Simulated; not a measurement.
`[SiH3]O[SiH]([SiH3])Cl` + H–F → `F[SiH](Cl)O[SiH3]` + SiH₄ at 500 K and 1 bar (cleavage of the Si–Si bond).

Calculated with an electronic-structure code (gas phase, PBE0-D4/def2-TZVP geometries, no zero-point term in ΔE). CCSD(T)/CBS is the MP2 limit (def2-TZVPP, def2-QZVPP) plus CCSD(T) − MP2 in def2-TZVPP, frozen cores. This one scheme is used for every species. One conformer a species, not always the lowest.

```tsv
species	CCSD(T)/CBS energy (Eh)	H − E (kJ/mol)	S (J/(mol·K))
`[SiH3]O[SiH]([SiH3])Cl`	-1406.52878	233.1	507.2
H–F	-100.39570	39.4	188.7
`F[SiH](Cl)O[SiH3]`	-1215.52253	163.4	448.4
SiH₄	-291.46306	102.4	230.9
```

H − E and S are ideal-gas, rigid-rotor, harmonic terms from PBE0-D4/def2-TZVP, for one conformer and one mirror image of each species. 1 Eh = 2625.50 kJ/mol, R = 8.31446 J/(mol·K).

Task: By hand: ΔE, ΔH, ΔS and ΔG.

Result: ΔE = (-1215.52253) + (-291.46306) − (-1406.52878) − (-100.39570) = -0.06111 Eh = -160.4 kJ/mol. Δ(H − E) = 163.4 + 102.4 − 233.1 − 39.4 = -6.7, so ΔH = -167.1 kJ/mol. ΔS = 448.4 + 230.9 − 507.2 − 188.7 = -16.6 J/(mol·K). ΔG = -167.1 − 500 × (-16.6)/1000 = -158.8 kJ/mol.

Task: By hand: the equilibrium constant, and the temperature at which ΔG would vanish if ΔH and ΔS stayed fixed.

Result: log₁₀ K = −ΔG/(RT ln 10) = 16.6. ΔG = 0 at ΔH/ΔS = 10066 K, far beyond where these terms or the molecules hold.

ΔH outweighs TΔS. A doubt of 5 kJ/mol in ΔE shifts log₁₀ K by 0.5 here. Other conformers and mirror images would add mixing entropy, several J/(mol·K) or more a flexible species. Modes under 60 cm⁻¹, often nearly free rotors, make the harmonic entropy too high. These are equilibria of isolated gas molecules and say nothing of rates. Largest T1 diagnostic: 0.012 (customary marks: 0.02 for closed shells, 0.045 for open ones).

Wall times of runs on species here (2 to 12 atoms): PBE0-D4/def2-TZVPP single point (4 runs), 0.15 to 5.5 s each on 2 to 4 threads; MP2/def2-QZVPP single point (2 runs), 15 to 27 s each on 4 threads; PBE0-D4/def2-TZVP relaxation (4 runs), 0.76 s to 2.1 min each on 2 to 4 threads; CCSD(T)/def2-TZVPP single point (4 runs), 0.25 s to 3.5 min each on 2 to 4 threads. They ran on AMD EPYC 7B13 or Arm Neoverse V2 (where recorded). Some hosts were shared, so the times are rough. The program was a development build.
